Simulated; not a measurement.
Cm LXXIV, configuration [Ar] 3d5 (the NIST ground configuration).

Calculated with a radial shooting solver on a logarithmic mesh with Libxc functionals: Dirac Kohn-Sham, relativistic LDA (MacDonald-Vosko exchange, VWN5 correlation), spin-unpolarised, spherical densities, finite nucleus; open shells fill j = l - 1/2 first; Fermi nuclear charge, rms radius 5.8153 fm.

Energy parts (Ry):
| part | energy |
|---|---|
| total | -50731.9629 |
| kinetic | 65632.1305 |
| electron-nucleus | -121820.3517 |
| Hartree | 5877.8391 |
| exchange-correlation | -421.5809 |

Orbitals (lengths in bohr, moments of r in powers of bohr; r(90%) holds 90 % of the orbital's charge):
| orbital | occ. | eigenvalue (Ry) | <1/r> | r(90%) |
|---|---|---|---|---|
| 1s1/2 | 2 | -9781.595 | 131.6 | 0.0240 |
| 2s1/2 | 2 | -2190.948 | 33.77 | 0.0839 |
| 2p1/2 | 2 | -2135.819 | 33.72 | 0.0724 |
| 2p3/2 | 4 | -1789.844 | 23.99 | 0.0863 |
| 3s1/2 | 2 | -830.0087 | 12.79 | 0.196 |
| 3p1/2 | 2 | -807.2179 | 12.71 | 0.188 |
| 3p3/2 | 4 | -718.4629 | 10.08 | 0.210 |
| 3d3/2 | 4 | -686.3087 | 9.943 | 0.185 |
| 3d5/2 | 1 | -667.8408 | 9.434 | 0.191 |

The highest occupied level is 3d5/2 at -9086.4 eV. Summed over all electrons, <r^2> = 0.2807 bohr^2, which gives a Langevin (diamagnetic) susceptibility term of -0.222 x 10^-6 cm^3/mol. The density falls to 0.001 e/bohr^3 at r = 0.46 bohr.

Time and hardware: the calculation behind this needed 0.07 s on one thread (processor not recorded).
